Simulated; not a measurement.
**Cost against result**

Saddle point of CH₆GeO₂, closed shell (CH₆GeO₂ ([CH3][O][GeH2][OH]) → GeH₂O ([O][GeH2]) + CH₄O ([CH3][OH]) (still joined by a long Ge–O bond); bonds formed: O2–H5; bonds broken: O4–H5; bonds weakened to dative contacts: Ge1–O2), PBE0-D4/def2-TZVP structure:

```xyz
10
angstrom
Ge -1.0601 1.1825 -0.1495
O 0.5506 0.1611 0.4745
C 0.7439 -1.2258 0.2160
O 0.1186 1.8251 -1.1729
H 0.8591 0.8067 -0.3356
H -1.5702 1.9241 1.0987
H -2.0338 0.0757 -0.6111
H 0.3895 -1.4954 -0.7832
H 0.1955 -1.7980 0.9636
H 1.8068 -1.4560 0.2996
```

Barriers are electronic and count from the start structure reached by relaxing down the imaginary mode.

Computed with an electronic-structure code (basis: as named in each row); correlated methods freeze the cores. Filled d shells of the heavier atoms are correlated. The def2 sets are not built for correlating such inner shells, so the correlated values are less sure here. B3LYP uses VWN-RPA correlation. Extrapolation: Hartree–Fock as exp(−7.88 √X), correlation as X^−2.97.

Times are rough, for one single point on 4 threads of a shared host (Intel Xeon).

The estimate by CCSD(T) at an estimated basis limit (MP2 extrapolated from triple and quadruple zeta, plus CCSD(T) − MP2 in triple zeta) is 192.3 kJ/mol.

```json
{"method": "HF", "basis": "STO-3G", "time (s)": "under 1", "barrier (kJ/mol)": "347.9", "method less estimate": "155.6"}
{"method": "PBE-D4", "basis": "STO-3G", "time (s)": "under 1", "barrier (kJ/mol)": "136.9", "method less estimate": "-55.4"}
{"method": "SPW92", "basis": "def2-SVP", "time (s)": "under 1", "barrier (kJ/mol)": "150.2", "method less estimate": "-42.1"}
{"method": "PBE-D4", "basis": "def2-SVP", "time (s)": "1", "barrier (kJ/mol)": "160.0", "method less estimate": "-32.3"}
{"method": "B3LYP-D4", "basis": "6-31G", "time (s)": "2", "barrier (kJ/mol)": "177.9", "method less estimate": "-14.3"}
{"method": "PBE0-D4", "basis": "def2-SVP", "time (s)": "2", "barrier (kJ/mol)": "184.5", "method less estimate": "-7.7"}
{"method": "SPW92", "basis": "def2-TZVPP", "time (s)": "2", "barrier (kJ/mol)": "156.2", "method less estimate": "-36.0"}
{"method": "PBE-D4", "basis": "def2-TZVPP", "time (s)": "3", "barrier (kJ/mol)": "165.9", "method less estimate": "-26.3"}
{"method": "BLYP-D4", "basis": "def2-TZVPP", "time (s)": "3", "barrier (kJ/mol)": "170.4", "method less estimate": "-21.9"}
{"method": "PBE0-D4", "basis": "def2-TZVPP", "time (s)": "4", "barrier (kJ/mol)": "189.2", "method less estimate": "-3.1"}
{"method": "B3LYP-D4", "basis": "def2-TZVPP", "time (s)": "4", "barrier (kJ/mol)": "189.0", "method less estimate": "-3.3"}
{"method": "BHLYP-D4", "basis": "def2-TZVPP", "time (s)": "5", "barrier (kJ/mol)": "214.4", "method less estimate": "22.1"}
{"method": "wB97M-V", "basis": "def2-SVP", "time (s)": "6", "barrier (kJ/mol)": "190.3", "method less estimate": "-2.0"}
{"method": "r2SCAN-D4", "basis": "def2-TZVPP", "time (s)": "6", "barrier (kJ/mol)": "183.4", "method less estimate": "-8.9"}
{"method": "r2SCAN0-D4", "basis": "def2-TZVPP", "time (s)": "6", "barrier (kJ/mol)": "199.3", "method less estimate": "7.1"}
{"method": "CAM-B3LYP-D4", "basis": "def2-TZVPP", "time (s)": "6", "barrier (kJ/mol)": "196.0", "method less estimate": "3.7"}
{"method": "CCSD(T)", "basis": "def2-SVP", "time (s)": "10", "barrier (kJ/mol)": "195.6", "method less estimate": "3.4"}
{"method": "B97M-V", "basis": "def2-TZVPP", "time (s)": "10", "barrier (kJ/mol)": "194.0", "method less estimate": "1.7"}
{"method": "wB97X-V", "basis": "def2-TZVPP", "time (s)": "12", "barrier (kJ/mol)": "199.1", "method less estimate": "6.8"}
{"method": "wB97M-V", "basis": "def2-TZVPP", "time (s)": "12", "barrier (kJ/mol)": "194.9", "method less estimate": "2.7"}
{"method": "B2PLYP", "basis": "def2-TZVPP", "time (s)": "12", "barrier (kJ/mol)": "189.7", "method less estimate": "-2.5"}
{"method": "PBE-QIDH", "basis": "def2-TZVPP", "time (s)": "12", "barrier (kJ/mol)": "198.7", "method less estimate": "6.5"}
{"method": "RPA on PBE", "basis": "def2-TZVPP", "time (s)": "13", "barrier (kJ/mol)": "189.9", "method less estimate": "-2.3"}
{"method": "MP2", "basis": "def2-QZVPP", "time (s)": "38", "barrier (kJ/mol)": "187.5", "method less estimate": "-4.8"}
{"method": "CCSD(T)", "basis": "def2-TZVPP", "time (s)": "180", "barrier (kJ/mol)": "195.6", "method less estimate": "3.4"}
```

All methods are single points on the PBE0-D4 structures.

No T1 diagnostic of these runs exceeds 0.017.

Labels in which every atom is bracketed show which atoms are joined, not bond orders.
